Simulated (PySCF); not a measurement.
# Finite-field polarisability of C⁻ (carbon, charge -1)

[He] 2s2 2p3, high-spin 4S determinant. Calculation: PySCF 2.14, in dyall-av2z (11s7p2d, 42 functions); no relativity, point nucleus. Frozen: 1s2. Energy changes in a uniform field (μhartree):

```csv
axis,F (au),HF,MP2,CCSD,CCSD(T)
x,0.0025,-102.553,-113.664,-116.535,-120.412
x,0.005,-411.598,-456.128,-467.744,-483.250
```

Question: Derive α along x at CCSD(T) from the two fields.

Answer: With ΔE = −αF²/2 − γF⁴/24, α = −(16 ΔE(F) − ΔE(2F))/(6F²) = 38.49 bohr³.

Question: And the mean polarisability at each level?

Answer: HF 32.78, MP2 36.33, CCSD 37.25, CCSD(T) 38.49 bohr³.

The polarisability of an anion needs two sets of diffuse s and p functions; this basis lacks them, so these values show the method and not the converged property.

A double-zeta set is small for polarisabilities.
